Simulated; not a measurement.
Species: Sr II. Configuration: [Kr] 4d1 (not the ground configuration).

Calculated with a radial shooting solver on a logarithmic mesh with Libxc functionals: scalar-relativistic Kohn-Sham, BLYP, spin-unpolarised, spherical densities, point nucleus.

Energy parts (eV):
| part | energy |
|---|---|
| total | -86523.857 |
| kinetic | 88733.094 |
| electron-nucleus | -208202.003 |
| Hartree | 35811.654 |
| exchange-correlation | -2866.603 |

Orbitals (lengths in bohr, moments of r in powers of bohr):
1s: occ. 2; eigenvalue (eV) -15945.27; <1/r> 39.00; <r^4> 0.00001102
2s: occ. 2; eigenvalue (eV) -2162.683; <1/r> 8.703; <r^4> 0.002122
2p: occ. 6; eigenvalue (eV) -1922.435; <1/r> 8.498; <r^4> 0.001527
3s: occ. 2; eigenvalue (eV) -337.7534; <1/r> 2.917; <r^4> 0.1215
3p: occ. 6; eigenvalue (eV) -260.2519; <1/r> 2.762; <r^4> 0.1402
3d: occ. 10; eigenvalue (eV) -132.2158; <1/r> 2.507; <r^4> 0.1875
4s: occ. 2; eigenvalue (eV) -45.0682; <1/r> 0.9899; <r^4> 6.893
4p: occ. 6; eigenvalue (eV) -27.0553; <1/r> 0.8439; <r^4> 13.71
4d: occ. 1; eigenvalue (eV) -5.5775; <1/r> 0.4400; <r^4> 282.7

The highest occupied level is 4d at -5.578 eV. The density falls to 0.001 e/bohr^3 at r = 3.99 bohr. Summed over all electrons, <r^2> = 38.64 bohr^2, which gives a Langevin (diamagnetic) susceptibility term of -30.6 x 10^-6 cm^3/mol.

The run behind this took 0.11 s of wall time on one thread (processor not recorded).
